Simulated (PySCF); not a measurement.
The vertical singlet excitations below were computed for one of the candidates. Method used: TDDFT PBE0/def2-SVPD, vertical, gas phase, core orbitals frozen in the response (PySCF 2.14.0, density-fitted response routines). Geometries: GFN2-xTB, one conformer each.

```tsv
state	E (eV)	f
S1	3.97	0.012
S2	5.04	0.194
S3	5.66	0.374
S4	6.03	0.0001
S5	6.13	0.447
S6	6.54	0.0003
```

Orbital energies (eV): HOMO-3 -10.37, HOMO-2 -9.75, HOMO-1 -7.82, HOMO -7.37, LUMO -2.23, LUMO+1 -1.19, LUMO+2 0.46.

**Question.** Which candidate is it? All have the formula C7H4FN.
A. `N#C/C=C1/C=CC=C1F`
B. `C1(/C(=C\C#N)C=C1)=C\F`
C. `c1(C#N)ccc(F)cc1`
D. `N#CC1=CC=CC(F)=C1`

**Answer.** B. Its S1 lies at 3.97 eV; the nearest of the others has S1 at 5.11 eV. S1 is HOMO→LUMO (87%), HOMO-1→LUMO (11%). Löwdin shares by element: HOMO carbon 75% or more (atoms not listed hold the other 25%); LUMO carbon 72% or more (atoms not listed hold the other 28%). At the same level the other candidates give, for their lowest levels:
- `N#C/C=C1/C=CC=C1F`: 2.47 eV (f 0.002); 4.80 eV (f 0.555); 5.08 eV (f 0.000); 5.72 eV (f 0.000); 6.20 eV (f 0.001); T1 1.62 eV; HOMO -6.94, LUMO -3.32 eV
- `N#Cc1ccc(F)cc1`: 5.23 eV (f 0.001); 5.66 eV (f 0.238); 6.56 eV (f 0.000); 6.64 eV (f 0.345); 6.90 eV (f 0.522); T1 3.76 eV; HOMO -7.85, LUMO -1.68 eV
- `N#Cc1cccc(F)c1`: 5.11 eV (f 0.037); 5.71 eV (f 0.185); 6.44 eV (f 0.000); 6.64 eV (f 0.372); 6.85 eV (f 0.491); T1 3.75 eV; HOMO -7.98, LUMO -1.91 eV
Triplets come from the Tamm–Dancoff approximation.

Timing: 4 timed runs behind this (TDDFT PBE0/def2-SVPD; inputs of 13 atoms) needed 28 to 60 s of wall time each, on one thread of Arm Neoverse V1 or Arm Neoverse V2 (where recorded). Some hosts were shared with other jobs.
